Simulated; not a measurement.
Trial structure: GeCl3(CH3), start shape: tetrahedral.

```xyz
8

Ge     0.3901     0.6756     0.2758
Cl     0.3901     0.6756     2.4596
Cl     2.4489     0.6756    -0.4521
Cl    -0.6393     2.4586    -0.4521
C     -0.5188    -0.8986    -0.3668
H     -0.0971    -1.1956    -1.3271
H     -0.3937    -1.7094     0.3508
H     -1.5801    -0.6819    -0.4881
```
Charge 0, spin multiplicity 1.

What does the optimisation end at, by PBE0/def2-TZVP, restricted?

After 12 energy evaluations the energy has fallen by 2.26 kcal/mol and the intended bonds are there, in a shape that is tetrahedral. The end point (C3v): minimum.

Final geometry:
```xyz
8

Ge     0.3793     0.6570     0.2682
Cl     0.2279     0.8302     2.3926
Cl     2.4575     0.6122    -0.2270
Cl    -0.4470     2.4344    -0.5828
C     -0.5291    -0.9163    -0.3741
H     -0.4276    -0.9666    -1.4580
H     -0.0786    -1.7972     0.0828
H     -1.5824    -0.8537    -0.1017
```

Bonds are judged by distance (1.2 times the sum of covalent radii, 1.32 for bridging hydrogen, 1.5 where pieces are held stiffly; atoms across a flat four-ring of two O, N, S or halogen bridges, and doubly bridged s-block atoms, are not joined).
